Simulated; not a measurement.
Saddle point of C₂H₈AlFO, closed shell (C₂H₇AlO ([CH3][Al]([CH3])[OH]) + HF → CH₄AlFO ([CH3][Al]([OH])[F]) + CH₄; bonds formed: C2–H5; dative contacts that become bonds: Al1–F6; bonds broken: Al1–C2, H5–F6), PBE0-D4/def2-TZVP structure:

Al1  (-0.478, 0.216, -0.070)
C2  (1.163, 0.035, 1.158)
C3  (-0.263, -0.219, -1.947)
O4  (-1.596, 1.428, 0.347)
H5  (-0.042, -1.094, 1.268)
F6  (-0.948, -1.433, 0.933)
H7  (1.212, 0.996, 1.679)
H8  (2.010, -0.030, 0.468)
H9  (1.395, -0.707, 1.939)
H10  (0.250, -1.174, -2.092)
H11  (0.321, 0.546, -2.467)
H12  (-1.231, -0.279, -2.452)
H13  (-1.794, 1.715, 1.235)
(Å)

Energies are electronic, without zero-point energy. Barriers and step energies count from the start structure reached by relaxing down the imaginary mode; all methods use the PBE0-D4 structures, on which another method's saddle can fall below an end. Program: an electronic-structure code. Basis: def2-TZVPP, with def2-QZVPP for the basis limit. Cores are frozen in the correlated methods. B3LYP uses VWN-RPA correlation. Extrapolation: Hartree–Fock as exp(−7.88 √X), correlation as X^−2.97.

| method | barrier (kcal/mol) | step energy (kcal/mol) |
| --- | --- | --- |
| SPW92 | -4.17 | -38.76 |
| PBE-D4 | -0.30 | -41.53 |
| BLYP-D4 | 1.49 | -45.00 |
| r2SCAN-D4 | 0.53 | -43.44 |
| B97M-V | 3.66 | -44.38 |
| PBE0-D4 | 1.39 | -41.82 |
| B3LYP-D4 | 2.56 | -44.98 |
| r2SCAN0-D4 | 1.83 | -43.31 |
| BHLYP-D4 | 4.62 | -45.71 |
| CAM-B3LYP-D4 | 2.38 | -44.80 |
| wB97X-V | 2.86 | -43.37 |
| wB97M-V | 2.94 | -42.68 |
| B2PLYP | ? | -44.81 |
| PBE-QIDH | ? | -42.58 |
| RPA on PBE | ? | -42.68 |
| HF | 10.08 | -48.10 |
| MP2 | 3.01 | -43.44 |
| CCSD | 4.90 | -43.76 |
| CCSD(T) | 3.84 | -43.05 |

(1) Fill in the withheld barriers. (An estimate is asked for; the value comes from the calculation.)

The T1 diagnostic stays at or below 0.012.

Results:

(1) By the calculation: PBE-QIDH 2.64; RPA on PBE 3.95; B2PLYP 3.11 kcal/mol. Each is the energy of the saddle less that of the start structure, by the same method.

For comparison, the barrier by CCSD(T) at an estimated basis limit (MP2 extrapolated from triple and quadruple zeta, plus CCSD(T) − MP2 in triple zeta) is 3.79 kcal/mol.

Labels in which every atom is bracketed show which atoms are joined, not bond orders.

For scale, one of the runs: CCSD(T)/def2-TZVPP, 278 basis functions, launched by `dft run in.yaml --threads 8 --pin off --events-out ev --progress --plain --max-ram 19148MiB`. Time: 2.4 min of wall clock on 8 CPU threads of an Intel Xeon; the host was shared. Peak host memory: 8 GiB.
